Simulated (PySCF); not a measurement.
Cost against size for one kind of job: PySCF, GIAO PBE0/pcSseg-1 NMR shielding, non-relativistic, gas phase; work: shieldings, charges and field gradients. Hardware: one thread of an Arm Neoverse V2, no GPU, shared host. The host was shared with other jobs, so the times are rough. Peak memory is the resident size of the whole Python process, interpreter and libraries included.

```csv
species (SMILES),atoms,electrons,basis functions,SCF cycles,wall time,peak memory
O[C@@H](CF)CC(F)(F)F,15,74,183,12,22 s,0.84 GiB
C[C@@H]([GeH3])C(=O)OC=O,16,88,200,13,?,?
CC#C[B@@H-]([PH3+])COC,20,70,203,14,33 s,0.84 GiB
C=C(BP)OC(C)C,20,70,203,14,35 s,0.91 GiB
CN(C)[SiH](C)N(C)C,24,74,223,12,47 s,1.0 GiB
C=C/C=C\[Si]([SiH3])([SiH3])[SiH2]F,22,102,246,14,?,?
C=C/C=C/[Si]([SiH3])([SiH3])[SiH2]F,22,102,246,14,99 s,1.2 GiB
```

Question: Estimate the withheld figures.

Answer: `C[C@@H]([GeH3])C(=O)OC=O`: 28 s, 1.0 GiB; `C=C/C=C\[Si]([SiH3])([SiH3])[SiH2]F`: 1.9 min, 1.1 GiB.

Question: Which species took longest, and how many times the shortest run?

Answer: `C=C/C=C\[Si]([SiH3])([SiH3])[SiH2]F`, at 1.9 min: about 5.2 times the shortest (22 s).
